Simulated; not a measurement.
A further run on GaMe2(OH) (C2H7GaO).

```yaml
crystal:
  periodic: [false, false, false]
  atoms:
    - {symbol: Ga, position_ang: [-0.103922, -0.321286, 0.028882]}
    - {symbol: C, position_ang: [1.847609, -0.413653, -0.083721]}
    - {symbol: H, position_ang: [2.299412, 0.515032, -0.460860]}
    - {symbol: H, position_ang: [2.143110, -1.249365, -0.736044]}
    - {symbol: H, position_ang: [2.262089, -0.616783, 0.917040]}
    - {symbol: C, position_ang: [-1.282629, 1.251297, -0.043654]}
    - {symbol: H, position_ang: [-1.053385, 1.934841, 0.790050]}
    - {symbol: H, position_ang: [-2.348164, 0.983564, 0.012263]}
    - {symbol: H, position_ang: [-1.112433, 1.810370, -0.977871]}
    - {symbol: O, position_ang: [-0.846392, -1.944458, 0.238225]}
    - {symbol: H, position_ang: [-1.805276, -1.949549, 0.315689]}
basis:
  gaussian: {orbitals: STO-3G}
hamiltonian: {xc: {name: HF}, pseudopotentials: {relativity: none}}
scf: {omitted_lower_state_checks: [starts]}
output: {forces: true}
```

```sh
$ dft run in.yaml --threads 4 --pin off --events-out ev --progress --plain --max-ram 3916MiB
```

It prints (some lines left out):

```
Functional definition: HF
490 factors; integrals over basis functions are off by at most 1.1e-4 eV
mean field evaluation 1: about -55879.7052 eV, gradient 2.4e1 eV
mean field evaluation 2: about -55879.8134 eV, gradient 2.4e1 eV
mean field evaluation 4: about -55882.1823 eV, gradient 2.1e0 eV
mean field evaluation 8: about -55882.2053 eV, gradient 2.1e-3 eV
mean field -55882.20397987 eV, -2053.6331179421 hartree, gradient 5.8e-5 eV, S^2 0.000000; 0 other end points of the search recorded, 0 dependent functions left out
reference -55882.20397987 eV, -2053.6331179421 hartree; 29, 29 occupied and 11, 11 virtual orbitals, 490 factors
Total energy: -55882.20397987 eV, -2053.6331179421 hartree
Atom 0 at    -0.103922    -0.321286     0.028882 Å, force    -1.032339    -1.788807     0.258512 eV/Å
Atom 1 at     1.847609    -0.413653    -0.083721 Å, force    -1.670347    -0.249227     0.216724 eV/Å
Atom 2 at     2.299412     0.515032    -0.460860 Å, force    -0.231518    -0.766446     0.266922 eV/Å
Atom 3 at     2.143110    -1.249365    -0.736044 Å, force     0.002621     0.691390     0.460702 eV/Å
Atom 4 at     2.262089    -0.616783     0.917040 Å, force    -0.159169     0.181971    -0.806041 eV/Å
Atom 5 at    -1.282629     1.251297    -0.043654 Å, force     0.975423    -1.280330     0.074712 eV/Å
Atom 6 at    -1.053385     1.934841     0.790050 Å, force    -0.297097    -0.465684    -0.666931 eV/Å
Atom 7 at    -2.348164     0.983564     0.012263 Å, force     0.729208     0.345848    -0.054890 eV/Å
Atom 8 at    -1.112433     1.810370    -0.977871 Å, force    -0.258893    -0.364993     0.742636 eV/Å
Atom 9 at    -0.846392    -1.944458     0.238225 Å, force     3.329915     3.350740    -0.564006 eV/Å
Atom 10 at    -1.805276    -1.949549     0.315689 Å, force    -1.387806     0.345538     0.071660 eV/Å
Dipole moment:    -0.168111     0.181998     0.000658 e Å
Checks for a lower state left out: starts
```

Hardware: 4 threads of Intel Xeon 6975P-C on a shared host. Wall time 0.2 s.
